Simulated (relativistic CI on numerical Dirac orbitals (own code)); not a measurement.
## Sensitivity of the levels of Cm LXV to α and to the nuclear radius

Computed by Dirac-Coulomb-Breit CI, KLI orbitals optimised for each configuration, derivatives by finite differences, unscaled Slater integrals, QED left out (own radial code, finite nucleus).

Configurations in the expansion (outside the closed core [Ar] 3d10): 4s2 4p2, 4s2 4p 4d, 4s 4p3, 4s2 4d2, 4p4, 4s2 4p 4f, 4s 4p2 4d, 4s2 4f2. Levels of other configurations are missing.

With x = (α/α₀)² − 1 an excitation energy changes as ω = ω₀ + qx; K = 2q/ω₀ is the relative enhancement. Terms are leading LS components, so labels can repeat. The field-shift factor is F = δν/δ⟨r²⟩ for the transition from the lowest level.

Lowest level 4s2 4p2 3P_0.

```
          Level  ω₀ (cm⁻¹)   q (cm⁻¹)  F (GHz/fm²)
   4s2 4p2 3P_1    3122406  4.586e+06        -2910
   4s2 4p2 1D_2    3172026   4.58e+06        -2910
   4s 4p3 3P°_2    4449018  4.977e+06       -21700
   4s 4p3 3D°_1    4628552  4.954e+06       -20700
4s2 4p 4d 3F°_2    5025052  4.711e+06        -2830
4s2 4p 4d 3D°_1    5270614  4.746e+06        -4000
4s2 4p 4d 3P°_2    5785235  5.399e+06        -3000
4s2 4p 4d 3F°_3    5796465  5.407e+06        -2770
   4s2 4p2 3P_2    6333384  9.132e+06        -6050
 4s 4p2 4d 3D_1    6346295  5.123e+06       -21800
 4s 4p2 4d 3D_2    6396222  5.172e+06       -21700
   4s2 4p2 1S_0    6442876  9.177e+06        -5930
 4s 4p2 4d 3D_3    7069481  5.803e+06       -21500
```

At this charge energies of transitions that change n are usually good to better than 1 %, and those within a shell (Δn = 0) to a few per cent.

Q: Which transition from the lowest level has the largest |K|?

A: 4s2 4p2 3P_1 at 3122406 cm⁻¹, K = 2.94.
